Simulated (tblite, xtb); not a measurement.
C6H5O, doublet, at a GFN2-xTB geometry. Base run: GFN1-xTB run with xtb.

The xtb input:
```
$ xtb mol.xyz --gfn 1 --uhf 1 --json

# file mol.xyz
12

O     -2.26745109     0.04900751    -0.04407530
C     -0.90878131     0.00479194    -0.01862883
C     -0.28778686    -1.24945281    -0.08708222
C      1.07058195    -1.27637353    -0.06051965
C      1.88638811    -0.18568950     0.02726349
C      1.25874993     1.05531763     0.09471935
C     -0.12137824     1.14673295     0.07188874
H     -2.56875278     0.96399006     0.00902401
H     -0.89964724    -2.13451201    -0.15727072
H      2.96166543    -0.26373796     0.04460819
H      1.85681909     1.95241617     0.16540174
H     -0.59711732     2.11782365     0.12499382
```

Programs used: tblite, xtb; a row that names a program was run with it.

Variants of this job, named by their change:

```json
[
 {"change": "base", "ΔE vs base (kJ/mol)": "0.00", "dipole (D)": "2.92", "G_solv (kcal/mol)": "-", "SCF cycles": "10"},
 {"change": "etemp = 5000", "ΔE vs base (kJ/mol)": "-16.87", "dipole (D)": "3.17", "G_solv (kcal/mol)": "-", "SCF cycles": "11"},
 {"change": "program = tblite; method = gfn1", "ΔE vs base (kJ/mol)": "0.00", "dipole (D)": "-", "G_solv (kcal/mol)": "-", "SCF cycles": "-"},
 {"change": "alpb = acetonitrile", "ΔE vs base (kJ/mol)": "-32.5", "dipole (D)": "3.33", "G_solv (kcal/mol)": "-8.16", "SCF cycles": "10"},
 {"change": "acc = 0.1", "ΔE vs base (kJ/mol)": "0.00", "dipole (D)": "2.92", "G_solv (kcal/mol)": "-", "SCF cycles": "12"},
 {"change": "alpb = cs2", "ΔE vs base (kJ/mol)": "-24.80", "dipole (D)": "3.10", "G_solv (kcal/mol)": "-6.01", "SCF cycles": "10"},
 {"change": "program = tblite; method = gfn1; option = (--efield, 0,0,0.1)", "ΔE vs base (kJ/mol)": "-0.42", "dipole (D)": "-", "G_solv (kcal/mol)": "-", "SCF cycles": "-"},
 {"change": "file = coord", "ΔE vs base (kJ/mol)": "0.00", "dipole (D)": "2.92", "G_solv (kcal/mol)": "-", "SCF cycles": "10"},
 {"change": "program = tblite; method = gfn1; option = --grad", "ΔE vs base (kJ/mol)": "0.00", "dipole (D)": "-", "G_solv (kcal/mol)": "-", "SCF cycles": "-"},
 {"change": "alpb = ether", "ΔE vs base (kJ/mol)": "-39.3", "dipole (D)": "3.27", "G_solv (kcal/mol)": "-9.94", "SCF cycles": "10"}
]
```

ALPB and GBSA are two models with their own fitted parameters for each solvent, which aren't always the measured dielectric constant.
